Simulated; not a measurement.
Gas-phase electronic energies from the program, PBE0-D4/def2-TZVP geometries. CBS: MP2 limit from def2 TZ/QZ plus the TZ coupled-cluster correction, frozen cores. Functionals use def2-TZVPP. B3LYP here is the variant with VWN-RPA as its local correlation; programs differ in this. def2 core potentials past Kr. For Sn outer-core shells are correlated without core-valence functions, which leaves a few kJ/mol of doubt a bond. One conformer a species, not always the lowest.

`[OH][Sn][O][SiH3]` + `OC(O)(O)O` → `OC(O)(O)O[SiH3]` + `[OH][Sn][OH]`  (ligand exchange at the Si–O bond)

```tsv
level	ΔE (kcal/mol)	difference from CCSD(T)/CBS
B3LYP-D4	6.3	0.2
ωB97X-V	5.8	-0.3
ωB97M-V	5.8	-0.3
r2SCAN	5.7	-0.4
PBE0	6.4	0.3
HF/def2-TZVPP	7.7	1.6
CCSD(T)/def2-TZVPP	6.3	0.2
HF/def2-QZVPP	7.7	1.6
HF/CBS(def2)	7.7	1.6
MP2/CBS(def2)	6.1	0.0
CCSD(T)/CBS	6.1	0
```

Largest T1 diagnostic among the species: 0.018.

In def2-TZVPP, CCSD(T) changes the Hartree–Fock value by −1.4 kcal/mol (the triples alone add −0.2 kcal/mol) and MP2 changes it by −1.4 kcal/mol.

CCSD(T)/CBS has its own doubt, a few kJ/mol and more with outer-core shells, so smaller differences from it don't rank the levels.

Wall times of runs on species here (5 to 12 atoms): PBE0-D4/def2-TZVPP single point (4 runs), 1.4 to 3.6 s each; CCSD(T)/def2-TZVPP single point (4 runs), 16 s to 5.5 min each. They ran on 2 to 4 threads of Arm Neoverse V1 or Arm Neoverse V2 (where recorded). Some hosts were shared, and the program was a development build.
